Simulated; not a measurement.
BH4NSiZn (`[BH]1N[SiH2][Zn]1`). Total charge 0; spin multiplicity 1.

Cartesian coordinates in Å:
```
B -0.429 -0.067 1.511
N 0.148 0.434 0.344
Si 0.103 -0.412 -1.264
Zn -1.061 -1.751 0.396
H -0.410 0.472 2.576
H 0.626 1.331 0.391
H -0.500 0.550 -2.240
H 1.523 -0.557 -1.714
```

(1) List the harmonic frequencies (cm⁻¹, unscaled) at PBE0-D4/def2-TZVP. (Best estimate.)

(2) Is this a minimum?

(3) Give the ideal-gas thermochemistry at 298.15 K and 1 bar (rigid rotor, harmonic oscillator; point group Cs, symmetry number 1).

(4) Rotational constants (cm⁻¹)?

Answers

(1) The program gave: 208, 258, 333, 372, 530, 541, 624, 696, 710, 826, 932, 961, 1146, 1299, 2153, 2160, 2640, 3502.

(2) Yes, all 18 modes are real.

(3) Zero-point energy 119.0 kJ/mol; H(298) − E = 136.0 kJ/mol; entropy 315.6 J/(mol·K), of which translation 168.8, rotation 110.3, vibration 36.5; G(298) − E = 41.9 kJ/mol.

(4) 0.2066, 0.1099, 0.07348.

Wall-clock times of runs on this molecule (8 atoms): PBE0-D4/def2-TZVP relaxation, 19 s; PBE0-D4/def2-TZVP vibrational analysis, 80 s. They ran on 4 threads of Arm Neoverse V2. The hosts were shared, and the program was a development build.
